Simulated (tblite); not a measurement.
A geometry optimisation, step by step.

Species: C₄H₉BGeS.
Bonds: C1–C2 (triple), C2–B3, B3–C4, C4–Ge5, Ge5–S6, S6–C7. Hydrogens: H8 on C1; H9 on B3; H10, H11 on C4; H12, H13 on Ge5; H14, H15, H16 on C7.

Computed with GFN2-xTB (tblite), gas phase: L-BFGS steps from a force-field or distance-geometry start until the largest atomic force falls under 0.01 eV/Å. 11 of its 110 geometries are shown.

Step 0: E = -530.1194 eV, largest atomic force 1.773 eV/Å
```
atom  x, y, z in Å  |  force x, y, z in eV/Å
C1     -1.790    0.582    2.643    0.005   0.046   0.041
C2     -1.769    0.052    1.556    0.111  -0.190  -0.255
B3     -1.706   -0.638    0.195   -0.224   0.361   0.215
C4     -0.403   -1.383   -0.292   -0.446  -0.776   1.531
Ge5     0.349   -0.486   -1.826   -0.028   0.286  -1.187
S6      0.673    1.676   -1.399    0.140  -0.192  -0.019
C7      1.899    1.363   -0.090    0.411   0.092   0.857
H8     -1.823    1.061    3.595    0.008  -0.231  -0.463
H9     -2.630   -0.538   -0.541    0.176  -0.095   0.244
H10    -0.662   -2.436   -0.553    0.302   0.686   0.040
H11     0.347   -1.407    0.531   -0.272  -0.202  -0.505
H12    -0.640   -0.618   -3.020    0.439   0.102   0.313
H13     1.692   -1.148   -2.204   -0.180   0.126  -0.002
H14     1.422    0.833    0.761    0.252   0.335  -0.512
H15     2.737    0.762   -0.480   -0.331   0.267   0.120
H16     2.294    2.331    0.289   -0.362  -0.614  -0.419
```

Step 11: E = -530.2686 eV, largest atomic force 0.107 eV/Å
```
atom  x, y, z in Å  |  force x, y, z in eV/Å
C1     -1.785    0.586    2.629    0.004  -0.026  -0.080
C2     -1.763    0.061    1.542    0.016   0.036   0.081
B3     -1.718   -0.635    0.210   -0.037   0.031   0.064
C4     -0.425   -1.397   -0.226   -0.090   0.022  -0.042
Ge5     0.322   -0.479   -1.839    0.007  -0.014   0.011
S6      0.716    1.652   -1.421    0.060   0.019   0.032
C7      1.913    1.358   -0.069   -0.029   0.038  -0.051
H8     -1.819    1.049    3.574    0.008  -0.002  -0.031
H9     -2.647   -0.563   -0.508    0.056  -0.077   0.049
H10    -0.649   -2.406   -0.569   -0.006  -0.065  -0.019
H11     0.352   -1.464    0.539   -0.037  -0.016  -0.033
H12    -0.584   -0.582   -3.038   -0.028   0.033  -0.018
H13     1.645   -1.129   -2.220    0.048  -0.053  -0.014
H14     1.429    0.852    0.761   -0.027   0.028  -0.005
H15     2.746    0.772   -0.448    0.024   0.003   0.035
H16     2.261    2.334    0.248    0.030   0.043   0.023
```

Step 22: E = -530.2901 eV, largest atomic force 0.109 eV/Å
```
atom  x, y, z in Å  |  force x, y, z in eV/Å
C1     -1.766    0.611    2.623    0.017   0.003   0.024
C2     -1.735    0.067    1.547   -0.050  -0.061  -0.075
B3     -1.742   -0.677    0.237    0.044  -0.011  -0.003
C4     -0.463   -1.430   -0.256   -0.012  -0.014   0.020
Ge5     0.329   -0.488   -1.845   -0.009   0.022   0.073
S6      0.809    1.636   -1.468   -0.017   0.075  -0.019
C7      1.937    1.409   -0.051    0.023  -0.012   0.033
H8     -1.798    1.081    3.565    0.026   0.004  -0.065
H9     -2.713   -0.689   -0.425    0.028   0.018   0.072
H10    -0.702   -2.430   -0.625    0.016   0.064  -0.016
H11     0.323   -1.532    0.498   -0.035   0.021  -0.060
H12    -0.567   -0.490   -3.056   -0.033  -0.033  -0.017
H13     1.620   -1.198   -2.231    0.019  -0.055  -0.008
H14     1.394    0.941    0.766    0.051   0.014   0.025
H15     2.787    0.805   -0.358   -0.015  -0.021   0.048
H16     2.280    2.394    0.248   -0.051  -0.015  -0.031
```

Step 33: E = -530.2976 eV, largest atomic force 0.047 eV/Å
```
atom  x, y, z in Å  |  force x, y, z in eV/Å
C1     -1.743    0.616    2.608    0.013   0.012  -0.001
C2     -1.732    0.044    1.547   -0.013  -0.007  -0.024
B3     -1.756   -0.706    0.244    0.018  -0.027  -0.017
C4     -0.477   -1.433   -0.279    0.003  -0.016   0.011
Ge5     0.333   -0.481   -1.846   -0.036   0.001   0.003
S6      0.850    1.637   -1.474   -0.033   0.000  -0.033
C7      1.944    1.429   -0.029    0.009  -0.001   0.026
H8     -1.761    1.118    3.533    0.023   0.012   0.001
H9     -2.750   -0.740   -0.377    0.003   0.003  -0.002
H10    -0.711   -2.420   -0.683   -0.002   0.009   0.014
H11     0.311   -1.553    0.467   -0.011   0.004  -0.004
H12    -0.574   -0.480   -3.054    0.009   0.003   0.002
H13     1.594   -1.248   -2.231    0.017   0.008  -0.012
H14     1.390    0.990    0.795   -0.018   0.008   0.018
H15     2.797    0.811   -0.294    0.004  -0.011  -0.003
H16     2.279    2.425    0.238    0.013   0.001   0.023
```

Step 44: E = -530.3023 eV, largest atomic force 0.085 eV/Å
```
atom  x, y, z in Å  |  force x, y, z in eV/Å
C1     -1.678    0.642    2.562    0.008  -0.008  -0.019
C2     -1.734    0.026    1.526    0.039   0.034   0.000
B3     -1.775   -0.747    0.237    0.011   0.020   0.006
C4     -0.488   -1.459   -0.288   -0.002   0.015  -0.018
Ge5     0.318   -0.476   -1.843   -0.014   0.005  -0.024
S6      0.852    1.640   -1.450   -0.070  -0.004  -0.048
C7      1.925    1.442    0.013   -0.019  -0.016  -0.007
H8     -1.643    1.181    3.466   -0.001  -0.005  -0.016
H9     -2.773   -0.791   -0.377    0.006  -0.015   0.001
H10    -0.709   -2.445   -0.695   -0.002  -0.019  -0.034
H11     0.301   -1.574    0.458    0.007   0.018   0.020
H12    -0.578   -0.466   -3.064    0.016   0.031   0.067
H13     1.580   -1.232   -2.254    0.017  -0.005   0.023
H14     1.345    1.047    0.841   -0.032  -0.028   0.053
H15     2.757    0.789   -0.226    0.037  -0.038   0.004
H16     2.292    2.431    0.260    0.000   0.016  -0.008
```

Step 54: E = -530.3104 eV, largest atomic force 0.098 eV/Å
```
atom  x, y, z in Å  |  force x, y, z in eV/Å
C1     -1.544    0.694    2.461    0.008   0.061   0.047
C2     -1.687    0.044    1.456   -0.001  -0.036  -0.075
B3     -1.783   -0.793    0.210    0.003   0.026   0.005
C4     -0.492   -1.499   -0.306   -0.005   0.009  -0.001
Ge5     0.305   -0.469   -1.829    0.042  -0.004  -0.043
S6      0.798    1.638   -1.387   -0.038   0.052  -0.034
C7      1.858    1.431    0.084   -0.024   0.021  -0.023
H8     -1.439    1.274    3.332   -0.009   0.015   0.027
H9     -2.794   -0.880   -0.375   -0.004  -0.001   0.022
H10    -0.690   -2.485   -0.724    0.005  -0.041  -0.025
H11     0.287   -1.595    0.450    0.037  -0.026   0.007
H12    -0.599   -0.404   -3.034    0.000  -0.034  -0.017
H13     1.586   -1.191   -2.256   -0.047   0.005   0.014
H14     1.254    1.116    0.926   -0.051  -0.045   0.071
H15     2.649    0.719   -0.119    0.041  -0.049  -0.016
H16     2.283    2.408    0.279    0.044   0.048   0.040
```

Step 65: E = -530.3163 eV, largest atomic force 0.078 eV/Å
```
atom  x, y, z in Å  |  force x, y, z in eV/Å
C1     -1.472    0.750    2.400    0.001  -0.003  -0.011
C2     -1.634    0.079    1.411   -0.006  -0.008   0.041
B3     -1.766   -0.810    0.205    0.023   0.004  -0.008
C4     -0.485   -1.524   -0.324    0.001  -0.019   0.021
Ge5     0.293   -0.449   -1.828    0.063  -0.046  -0.004
S6      0.754    1.660   -1.345    0.000  -0.007   0.003
C7      1.807    1.421    0.129    0.014  -0.006   0.028
H8     -1.348    1.338    3.263   -0.010   0.026  -0.009
H9     -2.796   -0.926   -0.342    0.006   0.004   0.022
H10    -0.675   -2.506   -0.759   -0.010   0.030  -0.005
H11     0.304   -1.628    0.423   -0.003   0.000  -0.014
H12    -0.603   -0.412   -3.038   -0.034   0.016  -0.043
H13     1.575   -1.166   -2.255   -0.003   0.040   0.007
H14     1.190    1.132    0.976   -0.004  -0.025  -0.023
H15     2.568    0.673   -0.075   -0.016   0.001   0.011
H16     2.280    2.377    0.328   -0.021  -0.006  -0.015
```

Step 76: E = -530.3231 eV, largest atomic force 0.039 eV/Å
```
atom  x, y, z in Å  |  force x, y, z in eV/Å
C1     -1.417    0.820    2.362    0.000   0.012   0.001
C2     -1.568    0.092    1.413    0.002  -0.018  -0.007
B3     -1.724   -0.824    0.230   -0.011  -0.009  -0.008
C4     -0.468   -1.540   -0.354   -0.003  -0.012   0.015
Ge5     0.293   -0.442   -1.851    0.030  -0.015   0.020
S6      0.716    1.661   -1.313    0.001   0.008  -0.008
C7      1.747    1.386    0.172    0.003  -0.003   0.014
H8     -1.301    1.461    3.188    0.004   0.010   0.007
H9     -2.779   -0.959   -0.265    0.010   0.009   0.008
H10    -0.695   -2.506   -0.805    0.020   0.010   0.006
H11     0.342   -1.677    0.366   -0.011   0.005  -0.014
H12    -0.601   -0.414   -3.067    0.000   0.021  -0.008
H13     1.606   -1.103   -2.272   -0.018  -0.010  -0.005
H14     1.111    1.099    1.005    0.005  -0.011  -0.021
H15     2.497    0.624   -0.026   -0.017   0.013  -0.007
H16     2.234    2.332    0.382   -0.014  -0.010   0.007
```

Step 87: E = -530.3244 eV, largest atomic force 0.020 eV/Å
```
atom  x, y, z in Å  |  force x, y, z in eV/Å
C1     -1.408    0.833    2.357    0.006   0.008  -0.015
C2     -1.555    0.087    1.420   -0.003   0.003  -0.005
B3     -1.716   -0.829    0.238   -0.014   0.003  -0.002
C4     -0.462   -1.542   -0.355   -0.009   0.004   0.003
Ge5     0.296   -0.440   -1.853   -0.007  -0.001  -0.006
S6      0.714    1.663   -1.314    0.013   0.000  -0.005
C7      1.731    1.377    0.177   -0.001  -0.008   0.000
H8     -1.291    1.492    3.169    0.001  -0.005   0.010
H9     -2.775   -0.957   -0.251    0.015  -0.007   0.001
H10    -0.685   -2.506   -0.810   -0.001  -0.002   0.004
H11     0.349   -1.679    0.362    0.009   0.007  -0.010
H12    -0.594   -0.395   -3.072   -0.009  -0.004   0.010
H13     1.600   -1.111   -2.282    0.002   0.001   0.001
H14     1.089    1.072    0.998    0.001  -0.005   0.005
H15     2.487    0.624   -0.026    0.011  -0.004   0.000
H16     2.211    2.322    0.408   -0.014   0.011   0.010
```

Step 98: E = -530.3261 eV, largest atomic force 0.030 eV/Å
```
atom  x, y, z in Å  |  force x, y, z in eV/Å
C1     -1.398    0.854    2.348   -0.004   0.000   0.007
C2     -1.552    0.099    1.420    0.002  -0.007  -0.029
B3     -1.706   -0.825    0.243   -0.016   0.017   0.000
C4     -0.450   -1.530   -0.350   -0.008   0.011  -0.009
Ge5     0.290   -0.438   -1.863   -0.017  -0.006  -0.022
S6      0.740    1.659   -1.328    0.001   0.003   0.011
C7      1.718    1.356    0.186   -0.001  -0.006  -0.016
H8     -1.281    1.516    3.158    0.002   0.000   0.002
H9     -2.762   -0.963   -0.251    0.009  -0.001   0.018
H10    -0.668   -2.501   -0.794    0.000  -0.013  -0.009
H11     0.373   -1.654    0.356    0.005  -0.001   0.022
H12    -0.616   -0.385   -3.073    0.009  -0.007   0.026
H13     1.580   -1.127   -2.301    0.012  -0.003  -0.022
H14     1.065    0.988    0.971   -0.006   0.006   0.012
H15     2.515    0.649   -0.022    0.018  -0.017  -0.006
H16     2.144    2.312    0.470   -0.006   0.024   0.016
```

Step 109: E = -530.3270 eV, largest atomic force 0.009 eV/Å
```
atom  x, y, z in Å  |  force x, y, z in eV/Å
C1     -1.392    0.864    2.338    0.001  -0.005  -0.008
C2     -1.547    0.112    1.408    0.000   0.004   0.004
B3     -1.706   -0.823    0.240    0.002   0.000  -0.001
C4     -0.447   -1.526   -0.352    0.001  -0.001   0.001
Ge5     0.292   -0.441   -1.870   -0.001  -0.002   0.001
S6      0.759    1.653   -1.333   -0.005  -0.002   0.003
C7      1.716    1.351    0.195   -0.001   0.002  -0.002
H8     -1.269    1.525    3.148   -0.003   0.004   0.002
H9     -2.765   -0.978   -0.237    0.000   0.001  -0.003
H10    -0.662   -2.501   -0.791    0.000   0.000   0.000
H11     0.373   -1.644    0.359    0.001  -0.002  -0.002
H12    -0.630   -0.380   -3.065    0.000   0.001   0.002
H13     1.570   -1.139   -2.332   -0.002  -0.001  -0.004
H14     1.056    0.956    0.963   -0.002  -0.002   0.005
H15     2.535    0.667   -0.008    0.006  -0.003  -0.001
H16     2.109    2.313    0.502    0.003   0.007   0.001
```

**Question.** Summarise the path.

**Answer.** The energy falls by 20.03 kJ/mol from step 0 to step 109; nine tenths of that is first reached at step 49. It falls at every step. The largest force goes from 1.773 to 0.009 eV/Å. Among the bonds C4–Ge5 changes most, from 1.929 to 2.007 Å; the atoms move by 0.388 Å rms after alignment.

The cost below is that of the whole relaxation. Time: 1.3 s wall. Hardware: an Arm Neoverse N1 with one thread, no GPU, shared host with 64 logical CPUs at a one-minute load of 55.
